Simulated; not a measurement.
One arrangement of a pair

The pair of Cu⁺ (SMILES [Cu+], atom 1) and C3H7NO (SMILES CN(C)C=O, atoms 2–13), both closed shells, in one local arrangement (a lower one may exist), relaxed at PBE0-D4/def2-TZVP:

Cu1  (-1.048, 2.428, -1.912)
C2  (-0.698, -0.495, -0.927)
N3  (0.121, -0.039, 0.180)
C4  (0.642, -1.036, 1.102)
C5  (0.384, 1.236, 0.345)
O6  (-0.010, 2.172, -0.380)
H7  (-1.708, -0.079, -0.863)
H8  (-0.779, -1.578, -0.883)
H9  (-0.240, -0.231, -1.885)
H10  (-0.182, -1.574, 1.574)
H11  (1.233, -0.546, 1.875)
H12  (1.276, -1.744, 0.567)
H13  (1.010, 1.484, 1.207)
(Å)

Computed with an electronic-structure code (basis: def2-TZVPPD, with def2-QZVPPD for the basis limit); correlated methods freeze the cores. The 3s and 3p shells of Cu and Zn are frozen; filled d shells are correlated. B3LYP uses VWN-RPA correlation. Extrapolation: Hartree–Fock as exp(−7.88 √X), correlation as X^−2.97. Interaction energies count from these two fragments, frozen as in the pair, with the counterpoise correction; negative means bound.

**Question.** What is the interaction energy by CCSD(T) at an estimated basis limit (MP2 extrapolated from triple and quadruple zeta, plus CCSD(T) − MP2 in triple zeta)? (To be estimated.)

**Answer.** By the calculation: -257.4 kJ/mol. Hartree–Fock alone gives -201.0 kJ/mol at the basis limit. It counts from the two fragments frozen as in the pair.

The same quantity by other methods in triple zeta, and each one's difference from that estimate:
| method | E_int (kJ/mol) | difference |
| --- | --- | --- |
| PBE-D4 | -293.6 | -36.2 |
| revPBE-D4 | -275.3 | -17.9 |
| BLYP-D4 | -292.5 | -35.2 |
| r2SCAN-D4 | -297.8 | -40.5 |
| B97M-V | -290.7 | -33.3 |
| PBE0-D4 | -269.9 | -12.5 |
| B3LYP-D4 | -275.9 | -18.5 |
| HSE06-D4 | -269.1 | -11.7 |
| wB97X-V | -263.6 | -6.3 |
| wB97M-V | -262.2 | -4.9 |
| B2PLYP | -259.8 | -2.4 |
| HF | -199.8 | 57.6 |
| MP2 | -244.6 | 12.7 |
| CCSD | -235.0 | 22.3 |
| CCSD(T) | -241.3 | 16.1 |
Differences are method less estimate.

**Question.** Which atoms make the shortest contact between the fragments?

**Answer.** Cu1 and O6, 1.87 Å apart.

Energy to bend the free fragments (PBE0-D4 minima) into their shapes in the pair, CCSD(T)/def2-TZVPPD: C3H7NO 11.7 kJ/mol. This must be added to the interaction energy to get the binding energy from relaxed fragments.

Basis-set superposition shift (counterpoise-corrected less uncorrected): CCSD(T) 8.8; MP2 8.0; HF 2.2; PBE0-D4 2.4; wB97M-V 2.1 kJ/mol.

The T1 diagnostic stays at or below 0.021.

For scale, one of the runs: CCSD(T)/def2-TZVPPD, 374 basis functions (an equivalent command: `dft run in.yaml --threads 2 --backend cuda`). The run took 19 s on 2 CPU threads and a share of one NVIDIA H100 (shared host), with 0.87 GiB of host memory at its peak.
